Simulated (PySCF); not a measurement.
**Assignment exercise: C$_{7}$H$_{12}$N$_{2}$Si**

Molfile (atoms numbered from 1):
```
C7H12N2Si
     RDKit          3D

 22 22  0  0  0  0  0  0  0  0999 V2000
   -3.3729    0.5560   -0.2926 C   0  0  0  0  0  0  0  0  0  0  0  0
   -1.9505    0.6892   -0.1142 N   0  0  0  0  0  0  0  0  0  0  0  0
   -0.9180   -0.4860    0.5770 Si  0  0  1  0  0  4  0  0  0  0  0  0
   -1.0645   -2.2457   -0.1504 C   0  0  0  0  0  0  0  0  0  0  0  0
    0.8210    0.1878    0.2622 C   0  0  0  0  0  0  0  0  0  0  0  0
    1.9473   -0.3600    0.8664 C   0  0  0  0  0  0  0  0  0  0  0  0
    3.1968    0.1676    0.5932 C   0  0  0  0  0  0  0  0  0  0  0  0
    3.2865    1.2372   -0.2835 C   0  0  0  0  0  0  0  0  0  0  0  0
    2.1115    1.7191   -0.8393 C   0  0  0  0  0  0  0  0  0  0  0  0
    0.9197    1.2146   -0.5789 N   0  0  0  0  0  0  0  0  0  0  0  0
   -3.8649    1.5250   -0.1829 H   0  0  0  0  0  0  0  0  0  0  0  0
   -3.7621   -0.1164    0.4687 H   0  0  0  0  0  0  0  0  0  0  0  0
   -3.6355    0.1468   -1.2750 H   0  0  0  0  0  0  0  0  0  0  0  0
   -1.5312    1.3842   -0.7133 H   0  0  0  0  0  0  0  0  0  0  0  0
   -1.1760   -0.5716    2.0279 H   0  0  0  0  0  0  0  0  0  0  0  0
   -0.4160   -2.9529    0.3589 H   0  0  0  0  0  0  0  0  0  0  0  0
   -0.8019   -2.2624   -1.2054 H   0  0  0  0  0  0  0  0  0  0  0  0
   -2.0821   -2.6156   -0.0610 H   0  0  0  0  0  0  0  0  0  0  0  0
    1.8336   -1.1914    1.5459 H   0  0  0  0  0  0  0  0  0  0  0  0
    4.0851   -0.2436    1.0534 H   0  0  0  0  0  0  0  0  0  0  0  0
    4.2385    1.6837   -0.5277 H   0  0  0  0  0  0  0  0  0  0  0  0
    2.1253    2.5539   -1.5302 H   0  0  0  0  0  0  0  0  0  0  0  0
  1  2  1  0
  2  3  1  0
  3  4  1  0
  3  5  1  0
  5  6  2  0
  6  7  1  0
  7  8  2  0
  8  9  1  0
  9 10  2  0
 10  5  1  0
  1 11  1  0
  1 12  1  0
  1 13  1  0
  2 14  1  0
  3 15  1  1
  4 16  1  0
  4 17  1  0
  4 18  1  0
  6 19  1  0
  7 20  1  0
  8 21  1  0
  9 22  1  0
M  END
```

Theoretical values (PySCF): GIAO PBE0/pcSseg-1 shieldings, structure optimised with GFN2-xTB. Isolated molecule, relativity neglected, equivalent nuclei averaged, single conformer.

Chemical shifts δ = σref − σ; ¹³C (σref 186.93), ¹H (σref 31.72) against TMS, all at this level.

**Question.** Assign these signals to the numbered atoms. ¹³C{¹H} NMR (computed): δ 170.2, 155.0, 139.6, 135.3, 128.1, 30.6, 0.7.

**Answer.** 
170.2 → C5, substituted aromatic carbon next to a ring nitrogen
155.0 → C9, aromatic CH next to a ring nitrogen: the adjacent pyridine-type nitrogen withdraws density from it
139.6 → C7, aromatic CH: the aromatic region
135.3 → C6, aromatic CH
128.1 → C8, aromatic CH
30.6 → C1, methyl carbon bonded to N: the inductive effect lowers its shielding
0.7 → C4, methyl carbon bonded to Si: an electropositive neighbour leaves it electron-rich and shielded

**Question.** Assign these signals to the numbered atoms. ¹H NMR (500 MHz, computed): δ 8.99 (d, 1H), 7.85 (m, 1H), 7.61 (d, 1H), 7.36 (m, 1H), 5.44 (q, 1H), 2.95 (s, 3H), 1.63 (br s, 1H), 0.23 (d, 3H).

**Answer.** 
| δ (ppm) | atoms | environment | reason |
| --- | --- | --- | --- |
| 8.99 | H22 | hydrogen on an aromatic CH next to a ring nitrogen | ring current plus the neighbouring ring nitrogen |
| 7.85 | H20 | hydrogen on an aromatic CH | it sits in the deshielding region of the aromatic ring current |
| 7.61 | H19 | hydrogen on an aromatic CH | – |
| 7.36 | H21 | hydrogen on an aromatic CH | – |
| 5.44 | H15 | hydrogen on a silicon bonded to 2 C, N | – |
| 2.95 | H11/H12/H13 | hydrogen on a methyl carbon bonded to N | its carbon carries N, an electronegative neighbour |
| 1.63 | H14 | hydrogen on a nitrogen bonded to C, Si | exchangeable; this is the value without hydrogen bonding to other molecules |
| 0.23 | H16/H17/H18 | hydrogen on a methyl carbon bonded to Si | an electropositive neighbour shields it, as in TMS itself |

Exchangeable OH/NH protons stand at their gas-phase positions; hydrogen bonding in a real sample shifts them, mostly to higher δ. Shifts are as computed. Against solution values, carbons near 30 ppm lie about +3 ppm off and those near 130 ppm about +5 ppm. Of 1309 compounds with measured shifts, 239 miss one by over three times the rms of a fit or turn the order of signals round; such compounds aren't used in these exercises. Multiplicities follow the n + 1 count of equivalent neighbours, as no J values were calculated; m marks all less simple cases, F and P coupling included.

Cost: the PBE0/pcSseg-1 NMR shielding run behind this (22 atoms in its input) needed 61 s of wall time on one thread of Arm Neoverse V1, with a peak memory of 1.1 GiB. The host was shared with other jobs, which can slow a run.
